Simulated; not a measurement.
Geometry optimisation, DFT PBE, scalar-relativistic, plane waves, PAW.

The input (input.yaml):

```yaml
accuracy: low
crystal:
  lattice:
    - [9.864, 0.0, 0.0]
    - [-4.932, 8.542475, 0.0]
    - [0.0, 0.0, 12.0]
  atoms:
    - { symbol: C, position: [0.0, 0.0, 0.0833333] }
    - { symbol: C, position: [0.1666667, 0.0833333, 0.0833333] }
    - { symbol: C, position: [0.0, 0.25, 0.0833333] }
    - { symbol: C, position: [0.1666667, 0.3333333, 0.0833333] }
    - { symbol: C, position: [0.0, 0.5, 0.0833333] }
    - { symbol: C, position: [0.1666667, 0.5833333, 0.0833333] }
    - { symbol: C, position: [0.0, 0.75, 0.0833333] }
    - { symbol: C, position: [0.1666667, 0.8333333, 0.0833333] }
    - { symbol: C, position: [0.25, 0.0, 0.0833333] }
    - { symbol: C, position: [0.4166667, 0.0833333, 0.0833333] }
    - { symbol: C, position: [0.25, 0.25, 0.0833333] }
    - { symbol: C, position: [0.4166667, 0.3333333, 0.0833333] }
    - { symbol: C, position: [0.25, 0.5, 0.0833333] }
    - { symbol: C, position: [0.4166667, 0.5833333, 0.0833333] }
    - { symbol: C, position: [0.25, 0.75, 0.0833333] }
    - { symbol: C, position: [0.4166667, 0.8333333, 0.0833333] }
    - { symbol: C, position: [0.5, 0.0, 0.0833333] }
    - { symbol: C, position: [0.6666667, 0.0833333, 0.0833333] }
    - { symbol: C, position: [0.5, 0.25, 0.0833333] }
    - { symbol: C, position: [0.6666667, 0.3333333, 0.0833333] }
    - { symbol: C, position: [0.5, 0.5, 0.0833333] }
    - { symbol: C, position: [0.6666667, 0.5833333, 0.0833333] }
    - { symbol: C, position: [0.5, 0.75, 0.0833333] }
    - { symbol: C, position: [0.6666667, 0.8333333, 0.0833333] }
    - { symbol: C, position: [0.75, 0.0, 0.0833333] }
    - { symbol: C, position: [0.9166667, 0.0833333, 0.0833333] }
    - { symbol: C, position: [0.75, 0.25, 0.0833333] }
    - { symbol: C, position: [0.9166667, 0.3333333, 0.0833333] }
    - { symbol: C, position: [0.75, 0.5, 0.0833333] }
    - { symbol: C, position: [0.9166667, 0.5833333, 0.0833333] }
    - { symbol: C, position: [0.75, 0.75, 0.0833333] }
    - { symbol: C, position: [0.9166667, 0.8333333, 0.0833333] }
    - { symbol: Se, position: [0.1417533, 0.8537037, 0.2475] }
basis:
  ecutwfc: 420.0
kpoints:
  mp_grid: { grid: [1, 1, 1] }
hamiltonian:
  xc: pbe
scf:
  occupations: { method: fermi_dirac, width: 0.05 }
  lower_state_search: "off"
relax:
  f_tol: 0.08
  max_steps: 25
  adjacent_minimum: "off"
```

Command:

```bash
$ dft run input.yaml --threads 2 --pin off --max-ram 5120MiB --backend cpu --events-out ev --progress --plain --runs-dir out
```

**Question.** Where does it end, and by what steps?

**Answer.** The forces met the threshold. Limits of this set-up: coarse k mesh, slab without dipole correction, low accuracy level. After 9 steps the energy has fallen by 0.928 eV; Se33 moved furthest, 0.67 Å.

```
step  energy less start (eV)  largest force component (eV/Å)  accepted
   0                  0.0000                           3.525       yes
   1                 -0.5495                           1.441       yes
   2                 -0.7166                           0.254       yes
   3                 -0.7431                           0.347       yes
   4                 -0.7879                           0.407       yes
   5                 -0.8600                           0.512       yes
   6                 -0.9070                           0.233       yes
   7                 -0.9259                           0.202       yes
   8                 -0.9280                           0.094       yes
   9                 -0.9283                           0.005       yes
```

```xyz
33
Lattice="9.8640 0.0000 0.0000 -4.9320 8.5425 0.0000 0.0000 0.0000 12.0000" Properties=species:S:1:pos:R:3
C 0.001 0.012 0.984
C 1.249 0.732 0.984
C -1.227 2.151 0.910
C 0.010 2.865 0.910
C -2.465 4.283 0.983
C -1.217 5.004 0.983
C -3.715 6.409 1.302
C -2.434 7.149 1.302
C 2.473 0.044 1.065
C 3.705 0.734 0.986
C 1.243 2.156 0.925
C 2.476 2.867 0.937
C 0.013 4.287 0.925
C 1.245 4.999 0.937
C -1.201 6.408 1.065
C 0.013 7.130 0.986
C 4.939 0.015 0.990
C 6.168 0.725 0.950
C 3.707 2.155 0.940
C 4.940 2.861 0.940
C 2.479 4.290 0.951
C 3.708 5.000 0.991
C 1.244 6.422 0.940
C 2.472 7.136 0.940
C 7.402 0.016 0.937
C 8.635 0.729 0.926
C 6.171 2.149 0.937
C 7.404 2.859 0.925
C 4.942 4.281 0.986
C 6.174 4.971 1.065
C 3.703 6.428 0.986
C 4.916 7.149 1.066
Se -3.074 6.778 3.313
```

Run time: 30 s on 2 threads of AMD EPYC 7R43 64-Core Processor (Zen 3), on a shared host, peak memory 0.85 GiB.
